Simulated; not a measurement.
Series SiEt2X2: binding per atom (eV) at several levels, gas phase, relaxed structures. Binding counts from free atoms in the multiplicity of their measured ground term, without zero-point energy. The structures are stationary points that may keep the symmetry of their start.

| species | state | geometry | PBE-D4/def2-SVP | PBE-D4/def2-TZVP | r2SCAN-D4/def2-TZVP | PBE0-D4/def2-SVP | PBE0-D4/def2-TZVP |
| --- | --- | --- | --- | --- | --- | --- | --- |
| SiEt2F2 (C4H10F2Si) | singlet | PBE0-D4/def2-SVP | 4.25 | 4.24 | 4.19 | 4.20 | 4.19 |
| SiEt2(OEt)2 (C8H20O2Si) | singlet | PBE-D4/def2-SVP | 4.23 | 4.20 | 4.14 | 4.18 | 4.14 |
| SiEt2(OtBu)2 (C12H28O2Si) | singlet | r2SCAN-D4/def2-SVP | 4.28 | 4.25 | 4.19 | 4.24 | 4.20 |

Timing: 35 timed runs behind this needed 1.9 to 76 s of wall time each (median 11 s), on 2 to 4 threads of AMD EPYC 7R13 or Intel Xeon at 2.5 GHz, plus one NVIDIA H100 GPU for 24 of the runs. Shared hosts and GPUs; development build.
